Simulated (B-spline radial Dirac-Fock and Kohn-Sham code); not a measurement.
# Conversion-electron coefficients: Lv, 37.6 keV

Z = 116 (livermorium), transition energy 37.6 keV. These are calculated numbers from a B-spline atomic structure program; the model is a Dirac-Hartree-Slater potential of the neutral atom with a Latter tail (no hole, which puts coefficients of high multipoles low close above an edge), finite nucleus with surface currents. The K shell is not open to conversion at this energy. Subshells that would emit electrons below 1 keV are left out.

```
subshell  electron energy (keV)        E5     M2        M3        M4        M5
      L3                   7.98  5.34e+06  14000  3.22e+06  1.18e+08  1.50e+09
      M1                  25.68    437000   9330    221000  3.68e+06  5.32e+07
      M2                  26.16  4.62e+07    654     10200    143000  1.93e+06
      M3                  29.44  1.53e+07   4630  1.27e+06  7.92e+07  2.76e+09
      M4                  30.24  2.77e+08    118     15700    906000  3.47e+07
      M5                  30.78  2.23e+08   1.74     33600  2.23e+07  2.59e+09
   total                         9.34e+08  35300  5.49e+06  2.80e+08  1.02e+10
```

Question: For a pure M5 transition, what fraction of decays emits a photon?

Answer: 1/(1 + α) = 9.78e-11 with the total α = 1.02e+10; the total includes the outer subshells that are not listed.
